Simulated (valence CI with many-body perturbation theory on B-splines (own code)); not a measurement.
Values are calculated unless marked as measured or tabulated.
# Level structure of Am12+

Method: valence CI with perturbative core correlation (CI+MBPT): five valence electrons over a frozen Dirac-Fock core [Xe] 4f14 5d10, a basis of 7 s, 7 p, 7 d, 7 f, 4 g, 2 h functions for each j, with the one-electron correlation potential Σ1, the two-electron term Σ2, the three-electron term Σ3, Breit, model QED; selected CI, second order for the rest, scaled by the run's own slope (own B-spline code, finite nucleus).

No measured spectrum was set against this ion. As an estimate, terms of the open shell hold to a few per cent of their energy, and close levels can change places; configurations with another count of f electrons can be misplaced by thousands of cm⁻¹. Core correlation moves these levels by up to 26000 cm⁻¹, and in measured spectra 5 to 20 % of such shifts remained as error; rates that hang on mixing are uncertain with them. Among the levels kept, up to 670 cm⁻¹ of a level comes from second order outside the variational space, and about a tenth of that is noise between levels of different J, which matters for small intervals. Only levels of the ground parity were solved; by the run's estimate the other parity begins above the list, which can be wrong where configurations are misplaced.

Levels 1 to 45 of 46, with energies above the lowest level, (5f5/2 6s^2 6p1/2^2) J=5/2. "Leading %" is the weight of the configuration and term that name the level; weights of strongly mixed levels are sums over their largest components and can fall short, so below about 35 % the name and the second component can differ from the true leading terms, or belong to a minority configuration. In the jj column 3d3/2^4 stands for four electrons in 3d with j = 3/2.

```csv
No.,Configuration,Term,J,E (cm⁻¹),Leading %,Leading jj,g
1,5f6s²6p²,²F°,5/2,0.0,36,5f5/2 6s^2 6p1/2^2 (97 %),0.849
2,5f6s²6p²,²F°,7/2,17584,31,5f7/2 6s^2 6p1/2^2 (97 %),1.146
3,6s²6p³,²P°,3/2,49206,44,6s^2 6p1/2^2 6p3/2 (95 %),1.370
4,5f²6s²6p,⁴I°,9/2,92559,56,5f5/2^2 6s^2 6p1/2 (97 %),0.821
5,5f²6s²6p,⁴G°,5/2,103900,60,5f5/2^2 6s^2 6p1/2 (87 %),0.710
6,5f²6s²6p,⁴H°,7/2,104140,37,5f5/2^2 6s^2 6p1/2 (85 %),0.836
7,5f²6s²6p,²D°,3/2,107890,42,5f5/2^2 6s^2 6p1/2 (75 %),0.735
8,5f²6s²6p,⁴I°,11/2,110850,53,5f5/2 5f7/2 6s^2 6p1/2 (98 %),1.002
9,5f²6s²6p,⁴H°,9/2,111280,26,5f5/2 5f7/2 6s^2 6p1/2 (97 %),1.029
10,5f²6s²6p,⁴G°,7/2,112690,37,5f5/2 5f7/2 6s^2 6p1/2 (94 %),1.028
11,5f²6s²6p,⁴F°,5/2,115120,32,5f5/2 5f7/2 6s^2 6p1/2 (90 %),1.130
12,5f²6s²6p,²G°,9/2,118850,26,5f5/2 5f7/2 6s^2 6p1/2 (90 %),1.069
13,5f²6s²6p,²F°,7/2,123340,37,5f5/2 5f7/2 6s^2 6p1/2 (88 %),1.097
14,5f²6s²6p,⁴G°,11/2,123590,52,5f7/2^2 6s^2 6p1/2 (62 %),1.189
15,5f²6s²6p,²I°,13/2,124100,37,5f5/2 5f7/2 6s^2 6p1/2 (60 %),1.098
16,5f²6s²6p,²D°,3/2,126800,29,5f5/2 5f7/2 6s^2 6p1/2 (71 %),1.225
17,5f²6s²6p,⁴D°,1/2,127770,44,5f5/2^2 6s^2 6p1/2 (81 %),0.752
18,5f²6s²6p,²F°,5/2,129970,20,5f5/2 5f7/2 6s^2 6p1/2 (58 %),1.014
19,5f²6s²6p,⁴D°,7/2,130820,37,5f7/2^2 6s^2 6p1/2 (89 %),1.226
20,5f²6s²6p,⁴P°,1/2,131440,42,5f5/2 5f7/2 6s^2 6p1/2 (98 %),1.633
21,5f²6s²6p,²G°,9/2,134500,31,5f7/2^2 6s^2 6p1/2 (92 %),1.075
22,5f6s²6p²,⁴G°,5/2,134640,30,5f5/2 6s^2 6p1/2 6p3/2 (73 %),0.982
23,5f²6s²6p,⁴D°,3/2,137480,51,5f5/2 5f7/2 6s^2 6p1/2 (81 %),1.169
24,5f6s²6p²,⁴G°,7/2,137950,46,5f5/2 6s^2 6p1/2 6p3/2 (81 %),0.966
25,5f²6s²6p,²H°,11/2,138780,45,5f5/2 5f7/2 6s^2 6p1/2 (57 %),1.032
26,5f²6s²6p,²K°,13/2,140160,50,5f7/2^2 6s^2 6p1/2 (60 %),1.018
27,5f6s²6p²,⁴F°,3/2,140580,56,5f5/2 6s^2 6p1/2 6p3/2 (88 %),0.721
28,5f²6s²6p,²D°,5/2,144730,20,5f7/2^2 6s^2 6p1/2 (56 %),1.116
29,5f²6s²6p,²P°,3/2,145820,26,5f7/2^2 6s^2 6p1/2 (83 %),1.483
30,5f6s²6p²,⁴D°,7/2,147600,35,5f5/2 6s^2 6p1/2 6p3/2 (52 %),1.151
31,5f6s²6p²,⁴G°,9/2,147670,49,5f5/2 6s^2 6p1/2 6p3/2 (63 %),1.075
32,5f6s²6p²,²F°,5/2,150310,30,5f5/2 6s^2 6p1/2 6p3/2 (53 %),1.010
33,5f6s²6p²,⁴F°,9/2,153430,47,5f7/2 6s^2 6p1/2 6p3/2 (82 %),1.210
34,5f6s²6p²,²D°,3/2,154790,46,5f5/2 6s^2 6p1/2 6p3/2 (86 %),0.872
35,5f6s²6p²,²P°,1/2,155790,45,5f5/2 6s^2 6p1/2 6p3/2 (80 %),0.417
36,5f6s²6p²,⁴D°,5/2,157170,40,5f7/2 6s^2 6p1/2 6p3/2 (80 %),1.228
37,5f6s²6p²,²G°,7/2,157970,35,5f7/2 6s^2 6p1/2 6p3/2 (65 %),1.096
38,5f6s²6p²,²H°,11/2,164220,52,5f7/2 6s^2 6p1/2 6p3/2 (88 %),1.154
39,5f6s²6p²,²F°,7/2,165470,62,5f7/2 6s^2 6p1/2 6p3/2 (72 %),1.106
40,5f6s²6p²,²G°,9/2,167000,60,5f7/2 6s^2 6p1/2 6p3/2 (78 %),1.080
41,5f²6s²6p,²P°,1/2,172130,69,5f7/2^2 6s^2 6p1/2 (63 %),0.625
42,5f6s²6p²,²P°,3/2,172510,36,5f7/2 6s^2 6p1/2 6p3/2 (71 %),1.223
43,5f6s²6p²,²F°,5/2,172660,53,5f7/2 6s^2 6p1/2 6p3/2 (84 %),0.990
44,6s²6p³,⁴S°,3/2,195750,38,6s^2 6p1/2 6p3/2^2 (74 %),1.319
45,6s²6p³,²D°,5/2,204120,85,6s^2 6p1/2 6p3/2^2 (85 %),1.170
```

Where two levels of one J and parity lie close, their mixing, g and order are uncertain.

The ionisation energy to 6s²6p² ³P0 of the next ion comes out as 196.7 eV (NIST: 206 ± 10 eV (theoretical)). All 46 levels together are meant to be complete up to 219990 cm⁻¹.

The calculation behind this took 13 min of wall time on one thread of Intel Xeon at 2.3 GHz. The host was shared with other jobs.
